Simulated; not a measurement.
Reaction (redistribution): `[NH]=[Nb]([NH2])([NH2])[F]` + `[CH3][Zn][Br]` → `[CH3][Nb](=[NH])([NH2])[F]` + `[NH2][Zn][Br]`

Program: an electronic-structure code. Geometries: PBE0-D4/def2-TZVP. ΔE: electronic, gas phase. CBS: MP2 limit from def2 TZ/QZ plus the TZ coupled-cluster correction, frozen cores. Functionals use def2-TZVPP. def2 core potentials past Kr. For Br, Nb outer-core shells are correlated without core-valence functions, which leaves a few kJ/mol of doubt a bond. Scalar relativity is left out up to krypton. Each species was taken in one conformer, which may not be the lowest.

Q: Is it downhill or uphill in electronic energy at CCSD(T)/CBS, and by how much? (Estimate.)

A: The calculation gave: Uphill: ΔE = +72.7 kJ/mol.

Q: What do these levels give: r2SCAN-D4, r2SCAN0-D4, CAM-B3LYP-D4, r2SCAN, r2SCAN0, CCSD(T)/def2-TZVPP? (Estimate.)

A: The calculation gave: r2SCAN-D4 79.6, r2SCAN0-D4 78.7, CAM-B3LYP-D4 80.7, r2SCAN 79.7, r2SCAN0 78.8, CCSD(T)/def2-TZVPP 74.4 kJ/mol.

Q: What do rigid-rotor, harmonic-oscillator terms from PBE0-D4/def2-TZVP frequencies (298.15 K, 1 bar) make of the CCSD(T)/CBS value? (An estimate is asked.)

A: the program gave: ΔZPE = -2.5 kJ/mol, ΔH = +71.0 kJ/mol, ΔS = 14 J/(mol·K), ΔG = +66.9 kJ/mol.

Largest T1 diagnostic among the species: 0.020, so the coupled-cluster value is less sure than usual.

Leaving LDA and LC-ωPBE aside and taking each functional with its dispersion term where it has one, the values, not all of them listed here, spread over 5.0 kJ/mol, from PBE-QIDH to BLYP-D4. At CCSD(T), def2-SVP lies +17.3 kJ/mol from the extrapolated value and def2-TZVPP +1.7 kJ/mol.

Wall times of runs on species here (5 to 11 atoms): BLYP-D4/def2-TZVPP single point (4 runs), 1.4 to 2.6 s each on 2 to 4 threads; CAM-B3LYP-D4/def2-TZVPP single point (4 runs), 2.3 to 4 s each on 2 to 4 threads; CCSD(T)/def2-SVP single point (2 runs), 15 to 16 s each on 4 threads; CCSD(T)/def2-TZVPP single point (2 runs), 5.7 to 6.6 min each on 4 threads. The processor was Arm Neoverse V1 (where recorded). Some hosts were shared, and the program was a development build.
